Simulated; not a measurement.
Values are calculated unless marked as measured or tabulated.
Ra3+, 85 electrons, occupied as [Hg] 6p5.

Level of theory: scalar-relativistic Kohn-Sham, PBEsol, spin-polarised, spherical densities, finite nucleus; open shells are filled with parallel spins first (spin-orbit coupling, left out, can overturn this in heavy ions); Fermi nuclear charge, rms radius 5.7211 fm (a radial shooting solver on a logarithmic mesh with Libxc functionals).

Energy parts (eV):
total: -679056.07
kinetic: 784115.54
electron-nucleus: -1705190.02
Hartree: 253696.22
exchange-correlation: -11677.80

Orbitals (lengths in bohr, moments of r in powers of bohr; r(90%) holds 90 % of the orbital's charge):
orbital  occ.  eigenvalue (eV)  r(90%)
1s up       1        -104110.8  0.0269
1s down     1        -104110.8  0.0269
2s up       1        -19156.27  0.0955
2s down     1        -19156.26  0.0955
2p up       3        -16156.25  0.0922
2p down     3        -16156.22  0.0922
3s up       1        -4770.517   0.232
3s down     1        -4770.496   0.232
3p up       3        -3927.250   0.241
3p down     3        -3927.226   0.241
3d up       5        -3142.472   0.226
3d down     5        -3142.450   0.226
4s up       1        -1188.570   0.492
4s down     1        -1188.536   0.492
4p up       3        -912.4787   0.533
4p down     3        -912.4425   0.533
4d up       5        -616.8709   0.570
4d down     5        -616.8309   0.570
4f up       7        -297.2923   0.605
4f down     7        -297.2494   0.605
5s up       1        -266.7495    1.03
5s down     1        -266.6596    1.03
5p up       3        -184.1357    1.18
5p down     3        -184.0452    1.18
5d up       5         -93.6570    1.46
5d down     5         -93.4983    1.45
6s up       1         -58.7484    2.34
6s down     1         -58.0739    2.33
6p up       3         -39.4618    2.84
6p down     2         -38.6990    2.85

The highest occupied level is 6p down at -38.699 eV. Summed over all electrons, <r^2> = 51.10 bohr^2, which gives a Langevin (diamagnetic) susceptibility term of -40.5 x 10^-6 cm^3/mol. For comparison, the ionisation energy in NIST's Atomic Spectra Database is 41 eV (theoretical). In exact Kohn-Sham theory the highest level is minus the ionisation energy, but local and semilocal functionals leave it too shallow, through self-interaction and a potential that decays too fast; potentials with the right tail come closer. The density falls to 0.001 e/bohr^3 at r = 3.72 bohr. Spin moment in Bohr magnetons: 1.

The run behind this took 0.32 s of wall time on one thread (processor not recorded).
